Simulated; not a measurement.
Task: The mean radii <r> (bohr) of the occupied orbitals of an atom or ion are listed with their occupations. All-electron calculation, scalar-relativistic Kohn-Sham, PBE, spin-unpolarised, spherical densities, point nucleus. Program: a radial shooting solver on a logarithmic mesh with Libxc functionals.

orbital  occ.      <r>
1s          2  0.01236
2s          2  0.05188
2p          6  0.04934
3s          2   0.1336
3p          6   0.1393
3d         10   0.1270
4s          2   0.2791
4p          6   0.2994
4d         10   0.3028
4f          7   0.2827

Name the element and its charge.

Result: Z = 98, californium, charge +45: Cf45+ in [Kr] 4d10 4f7. The 1s radius gives Z: for a bare nucleus <r> = (2 gamma + 1)/(2Z) with gamma = sqrt(1 - (Z/c)^2), 0.01223 bohr for Z = 98, and screening makes it slightly larger (0.01236 here). The occupations add up to 53, and the charge is Z minus that.

Cost: the run behind this took 0.12 s of wall time on one thread (processor not recorded).
